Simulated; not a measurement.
Program: an electronic-structure code.

Input:

```yaml
accuracy: low
crystal:
  lattice:
    - [7.67918, 0.0, 0.0]
    - [3.83959, 6.650365, 0.0]
    - [0.0, 0.0, 19.578765]
  atoms:
    - { symbol: H, position: [0.16666667, 0.16666667, 0.0510757] }
    - { symbol: H, position: [0.66666667, 0.16666667, 0.0510757] }
    - { symbol: H, position: [0.16666667, 0.66666666, 0.0510757] }
    - { symbol: H, position: [0.66666667, 0.66666666, 0.0510757] }
    - { symbol: Si, position: [0.16666667, 0.16666667, 0.1276894] }
    - { symbol: Si, position: [0.66666667, 0.16666667, 0.1276894] }
    - { symbol: Si, position: [0.16666667, 0.66666666, 0.1276894] }
    - { symbol: Si, position: [0.66666667, 0.66666666, 0.1276894] }
    - { symbol: Si, position: [-0.17436089, 0.33238244, 0.16658185] }
    - { symbol: Si, position: [0.33738592, 0.33396527, 0.16310177] }
    - { symbol: Si, position: [-0.15692682, 0.83134507, 0.16884654] }
    - { symbol: Si, position: [0.33178607, 0.83156704, 0.17216417] }
    - { symbol: Si, position: [-0.16659708, 0.31579252, 0.28656491] }
    - { symbol: Si, position: [0.32172558, 0.3422622, 0.2834682] }
    - { symbol: Si, position: [-0.17446062, 0.82047592, 0.2898659] }
    - { symbol: Si, position: [0.33626477, 0.83727101, 0.29129861] }
    - { symbol: Si, position: [-0.00155904, -0.0189516, 0.32699357] }
    - { symbol: Si, position: [0.49400197, 0.01474766, 0.32961975] }
    - { symbol: Si, position: [-0.0004662, 0.48619023, 0.32435296] }
    - { symbol: Si, position: [0.48804385, 0.50433377, 0.3273081] }
    - { symbol: Cl, position: [0.50111409, 0.05710027, 0.43145902] }
    - { symbol: Cl, position: [0.00643053, 0.48373584, 0.42792808] }
    - { symbol: Cl, position: [0.53760121, 0.50907986, 0.43040263] }
basis:
  ecutwfc: 420.0
kpoints:
  mp_grid: { grid: [2, 2, 1] }
hamiltonian:
  xc: pbesol
  pseudopotentials: { kind: paw, paw: { folder: soft_1 } }
scf:
  occupations: { method: fermi_dirac, width: 0.05 }
  lower_state_search: "off"
  max_iter: 88
md:
  timestep: 0.5
  n_steps: 25
  ensemble: nvt_langevin
  temperature: 750.0
  initial_velocities: maxwell_boltzmann
  seed: 652625
  friction: 0.5
  constraints: [{ sites: [0, 1, 2, 3, 4, 5, 6, 7] }]
  masses: [{ species: H, mass: 0.0 }]
```

Run as:

```bash
$ dft run input.yaml --threads 1 --pin off --max-ram 3072MiB --backend cpu --events-out ev --progress --plain --runs-dir out
```

Question: What happens when this is run?

Answer: The input was rejected before any iteration.

```
Error: invalid value for `md.masses[].mass`: must be finite and > 0; got 0 u
```

The PBEsol dynamics run behind this (23 atoms in its input) lasted 0.02 s of wall time on one thread of Arm Neoverse V2. The host was shared, so the time is rough. The program was a development build.
